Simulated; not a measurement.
Molecular dynamics of ClFGeH4

The input (input.yaml):

```yaml
crystal:
  periodic: [false, false, false]
  atoms:
    - { symbol: Ge, position_ang: [-0.192289, 4.1e-05, -0.150405] }
    - { symbol: F, position_ang: [-0.009823, -0.000256, 1.958591] }
    - { symbol: H, position_ang: [1.358511, 0.000212, -0.00591] }
    - { symbol: H, position_ang: [-0.611008, 1.324537, -0.824894] }
    - { symbol: H, position_ang: [-0.610886, -1.324672, -0.82452] }
    - { symbol: Cl, position_ang: [-2.448865, 0.000283, 1.04859] }
    - { symbol: H, position_ang: [-1.075037, -0.000145, 1.989548] }
basis:
  gaussian: { orbitals: def2-SVP }
hamiltonian:
  xc: pbe
  dispersion: d4
md:
  timestep: 0.5
  n_steps: 200
  ensemble: nve
  temperature: 300.0
  initial_velocities: maxwell_boltzmann
  seed: 9203
```

Launched with:

```bash
$ dft run input.yaml --threads 2 --pin off --max-ram 3072MiB --backend cpu --events-out ev --progress --plain --runs-dir out
```

It starts at the highest image of a converged band. Of that band: A vibrational analysis at the climbing image gives 2 clearly imaginary modes (268i, 72i cm⁻¹): a point of higher order. A lower path may pass nearby, or the ends, which weren't checked, may share the extra mode.

Output, in part (step lines, the closing report, with atoms numbered from 0):

```
md step     0: t =     0.00 fs  T =   300.0 K  F+E_penalty+E_count = -71793.20502941 eV  E_kin = 0.193890 eV  conserved = -71793.01113941 eV  (24 SCF iters)
md step     1: t =     0.50 fs  T =   297.4 K  F+E_penalty+E_count = -71793.20335039 eV  E_kin = 0.192219 eV  conserved = -71793.01113140 eV  (27 SCF iters)
md step     2: t =     1.00 fs  T =   290.1 K  F+E_penalty+E_count = -71793.19861673 eV  E_kin = 0.187514 eV  conserved = -71793.01110315 eV  (27 SCF iters)
md step     3: t =     1.50 fs  T =   278.9 K  F+E_penalty+E_count = -71793.19128164 eV  E_kin = 0.180223 eV  conserved = -71793.01105885 eV  (27 SCF iters)
md step     4: t =     2.00 fs  T =   264.7 K  F+E_penalty+E_count = -71793.18205282 eV  E_kin = 0.171048 eV  conserved = -71793.01100499 eV  (27 SCF iters)
md step     5: t =     2.50 fs  T =   248.9 K  F+E_penalty+E_count = -71793.17178477 eV  E_kin = 0.160834 eV  conserved = -71793.01095048 eV  (27 SCF iters)
md step     6: t =     3.00 fs  T =   232.8 K  F+E_penalty+E_count = -71793.16133943 eV  E_kin = 0.150435 eV  conserved = -71793.01090454 eV  (27 SCF iters)
md step     7: t =     3.50 fs  T =   217.5 K  F+E_penalty+E_count = -71793.15144456 eV  E_kin = 0.140570 eV  conserved = -71793.01087432 eV  (27 SCF iters)
[... lines left out ...]
Total energy: -71793.83134888 eV, -2638.3746384645 hartree
Atom 0 at     0.205500     0.002961    -0.217782 Å, force    -0.417714    -0.774733     0.067625 eV/Å
Atom 1 at     0.163258    -0.000919     1.573424 Å, force    -0.100246     0.070095    -0.410657 eV/Å
Atom 2 at     1.666123    -0.105865    -0.710106 Å, force     0.055180     0.034442     0.174491 eV/Å
Atom 3 at    -0.511095     1.268189    -0.660365 Å, force    -0.069342     0.516666    -0.064807 eV/Å
Atom 4 at    -0.669979    -1.228068    -0.646923 Å, force     0.314042     0.169898     0.122648 eV/Å
Atom 5 at    -3.338762    -0.006677     1.413926 Å, force     0.306014     0.044919    -0.051017 eV/Å
Atom 6 at    -2.051291     0.112550     1.617476 Å, force    -0.087934    -0.061286     0.161717 eV/Å
Dipole moment:     0.379787     0.040555    -0.416772 e Å
```

The steps, from the saved trajectory:

```csv
time (fs),T (K),potential energy less start (eV),conserved less start (meV/atom)
0,300,0.000,0.00
3,233,0.044,0.03
6,164,0.088,0.03
9,99,0.130,0.03
12,70,0.149,0.05
15,160,0.091,0.02
18,218,0.053,0.02
21,245,0.035,0.03
24,251,0.032,0.01
27,182,0.076,0.04
30,184,0.075,0.03
33,226,0.048,0.03
36,307,-0.004,0.05
39,468,-0.108,0.01
42,559,-0.167,0.03
45,654,-0.229,0.02
48,723,-0.273,0.01
51,745,-0.287,0.05
54,863,-0.364,0.02
57,966,-0.430,0.03
60,1077,-0.502,0.03
63,1192,-0.576,0.00
66,1193,-0.577,0.04
69,1214,-0.591,0.02
72,1227,-0.599,0.03
75,1252,-0.615,0.05
78,1351,-0.679,0.01
81,1374,-0.694,0.03
84,1374,-0.694,0.02
87,1320,-0.659,0.02
90,1211,-0.589,0.05
93,1194,-0.577,0.03
96,1202,-0.583,0.03
99,1241,-0.608,0.04
```

The run went to its last step. The conserved energy stayed within 0.054 meV per atom of its start (net change 0.018 meV per atom), so the integration is sound. The kinetic energy rose, since the run started high on the potential surface and went downhill. It ends in pieces (ClH + FGeH3), so much of that is their flight and rotation, not heat. A run of 0.1 ps of so small a system gives no equilibrium averages. The orbitals stay closed-shell, which can raise the energy where a bond breaks towards radicals; this wasn't checked here.

Between its relaxed ends the band would form Ge1–Cl6, F2–H7 and break Ge1–F2, Cl6–H7. These pairs go: Ge1–Cl6 2.56 → 3.90 Å, F2–H7 1.07 → 2.22 Å, Ge1–F2 2.12 → 1.79 Å, Cl6–H7 1.67 → 1.31 Å. In the last frame they stand as before the step (other bonds may differ from the relaxed reactants and products). It ends as ClH + FGeH3. Pairs count as bonded within 1.25 times the sum of covalent radii (0.12 Å more for H–H).

Last frame:

```xyz
7
Properties=species:S:1:pos:R:3
Ge 0.205 0.003 -0.218
F 0.163 -0.001 1.573
H 1.666 -0.106 -0.710
H -0.511 1.268 -0.660
H -0.670 -1.228 -0.647
Cl -3.339 -0.007 1.414
H -2.051 0.113 1.617
```

Time of the run: 6.7 min on 2 threads of Intel(R) Xeon(R) Processor @ 2.50GHz (Skylake/Cascade Lake) (shared host), peak memory 0.13 GiB.
